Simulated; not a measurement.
Results of a calculation; reference values are marked as such.
The francium anion Fr- inside a hard spherical wall (all orbitals vanish at R), configuration held at [Rn] 7s2 and not refilled when levels cross. Level of theory: scalar-relativistic Kohn-Sham, LDA (Slater exchange, Perdew-Wang correlation), spin-unpolarised, spherical densities, point nucleus (a radial shooting solver on a logarithmic mesh with Libxc functionals). Eigenvalues in eV, with the zero of energy where the potential of the charges vanishes at infinity; a dash marks a level that is unbound or too diffuse for the functional's potential to be trusted. A positive occupied level is held by the wall or, in an anion where self-interaction has pushed it up, behind a barrier. The pressure on the wall is -dE/dV.

R (bohr)  E (hartree)  kinetic (hartree)    e(5d)    e(6s)   e(6p)   e(7s)  e(6d, empty)  e(7p, empty)  pressure (GPa)
7         -24245.9472          27931.702  -50.033  -21.136  -4.976   5.041         7.311         8.971            5.16
6         -24245.7808          27932.314  -48.335  -19.602  -3.574   7.903         9.547        13.477            16.1
4         -24244.0148          27939.014  -37.474  -10.662   5.455  30.377        23.709        44.339             349
3.5       -24242.2753          27945.230  -30.611   -4.895  12.181  48.245        34.041        66.654             937
3         -24238.5339          27957.970  -20.012    5.164  24.749  81.437        52.962        106.42            2860
2.5       -24229.5405          27987.628   -2.202   26.019  51.604  148.51        91.425        183.94           10500

Cost: 6 timed runs behind this took 0.15 to 0.16 s of wall time each (median 0.16 s), on one thread (processor not recorded).
